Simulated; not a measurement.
All-electron atom: Sr3+ in [Ar] 3d10 4s1 4p5 5s1 (not the ground configuration). Calculated with a radial shooting solver on a logarithmic mesh with Libxc functionals: scalar-relativistic Kohn-Sham, SOGGA, spin-polarised, spherical densities, point nucleus; open shells are filled with parallel spins first (spin-orbit coupling, left out, can overturn this in heavy ions).

Unscreened Slater integrals over Kohn-Sham orbitals (cm^-1). They are taken over the spin-up orbitals. Empty in this configuration: 4d.

F0(5s,5s): 65713
F0(5s,4p): 80459
G1(5s,4p): 7477.5
F0(5s,4s): 81740
G0(5s,4s): 4876.1
F0(5s,3d): 89035
G2(5s,3d): 2908.1
F0(5s,4d): 76181
G2(5s,4d): 17286
F0(4p,4p): 136480
F2(4p,4p): 72410
F0(4p,4s): 143450
G1(4p,4s): 97434
F0(4p,3d): 176020
F2(4p,3d): 40459
G1(4p,3d): 13481
G3(4p,3d): 12801
F0(4p,4d): 115660
F2(4p,4d): 56932
G1(4p,4d): 69933
G3(4p,4d): 42914
F0(4s,4s): 151840
F0(4s,3d): 192660
G2(4s,3d): 16686
F0(4s,4d): 119570
G2(4s,4d): 49153
F0(3d,3d): 403370
F2(3d,3d): 195920
F4(3d,3d): 123850
F0(3d,4d): 137490
F2(3d,4d): 24227
F4(3d,4d): 10413
G0(3d,4d): 8397.7
G2(3d,4d): 9107.6
G4(3d,4d): 6761.7
F0(4d,4d): 102550
F2(4d,4d): 52706
F4(4d,4d): 34803

Derived for the open shells (J is the average intra-shell exchange parameter used in DFT+U). 4p: J = F2/5 = 14480 cm^-1.

The run behind this took 0.21 s of wall time on one thread (processor not recorded).
